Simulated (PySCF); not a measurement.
Caution: the restricted solution is unstable towards spin-unrestricted or complex orbitals, so a lower solution exists.

Cartesian coordinates (Å):
```xyz
14

C     -0.0236     1.4637    -1.0980
C      0.1867     0.7151     0.0366
C      0.7070     1.1537     1.2318
C     -0.1867    -0.7151    -0.0366
C     -1.4739    -1.0333     0.3292
C      0.7905    -1.5840    -0.4631
H      0.2205     2.5180    -1.1335
H     -0.4445     1.0082    -1.9815
H      0.8301     0.4688     2.0571
H      1.0073     2.1843     1.3740
H     -1.8324    -2.0548     0.3063
H     -2.1575    -0.2605     0.6463
H      0.6046    -2.6475    -0.5468
H      1.7719    -1.2165    -0.7219
```
Charge 0, spin multiplicity 1.

Problem. What dipole moment, LUMO, HOMO, HOMO–LUMO gap and total energy does PBE-D3(BJ)/def2-TZVP // B3LYP-D3(BJ)/def2-TZVP (PySCF) give?

Solution. 
The dipole moment is 0.000 e·Å, the LUMO is -3.81 eV and the HOMO is -4.48 eV. The HOMO–LUMO gap comes out as 0.67 eV and the total energy comes out as -233.0871 Ha.
